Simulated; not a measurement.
Consider the formal exchange of groups at the Al–C bond: `[OH][AlH][CH2][SeH]` + `C[SiH3]` → `C[SiH2][AlH][OH]` + `C[SeH]`.

Isolated molecules relaxed with PBE0-D4/def2-TZVP; ΔE leaves out vibrations. CCSD(T)/CBS is the MP2 limit (def2-TZVPP, def2-QZVPP) plus CCSD(T) − MP2 in def2-TZVPP, frozen cores. This one scheme is used for every species. DFT in def2-TZVPP. For Se outer-core shells are correlated without core-valence functions, which leaves a few kJ/mol of doubt a bond. Scalar relativity is left out up to krypton. One conformer a species, not always the lowest. Close contacts that the SMILES don't draw, and that count in the energies: Se···Al 2.72 Å in `[OH][AlH][CH2][SeH]`.

CCSD(T)/CBS gives +17.7 kJ/mol.

(1) Another level gave +5.6 kJ/mol. Which?
A. MP2/def2-TZVPP
B. r2SCAN0-D4/def2-TZVPP
C. BLYP-D4/def2-TZVPP
D. PBE/def2-TZVPP

Largest T1 diagnostic among the species: 0.012.

## Answers

(1) D. PBE 5.6, r2SCAN0-D4 17.8, BLYP-D4 12.0, MP2/def2-TZVPP 24.3 kJ/mol.

In def2-TZVPP, CCSD(T) changes the Hartree–Fock value by +7.9 kJ/mol (the triples alone add +2.1 kJ/mol) and MP2 changes it by +15.9 kJ/mol. The D4 term adds +3.5 kJ/mol with B3LYP and +1.6 kJ/mol with PBE0; it sums over pairs of atoms, weighted by their polarisabilities, and B3LYP, whose exchange is more repulsive, gets the larger term.

B3LYP here is the variant with VWN-RPA as its local correlation; programs differ in this.

CCSD(T)/CBS has its own doubt, a few kJ/mol and more with outer-core shells, so smaller differences from it don't rank the levels.

Wall times of runs on species here (6 to 11 atoms): BLYP-D4/def2-TZVPP single point (4 runs), 0.65 to 2.2 s each; r2SCAN0-D4/def2-TZVPP single point (4 runs), 1.2 to 5 s each; MP2/def2-QZVPP single point (3 runs), 9.5 to 26 s each; PBE0-D4/def2-TZVP vibrational analysis (4 runs), 18 s to 2.4 min each. They ran on 2 to 4 threads of various Arm Neoverse and Intel Xeon processors (where recorded). Some hosts were shared, and the program was a development build.
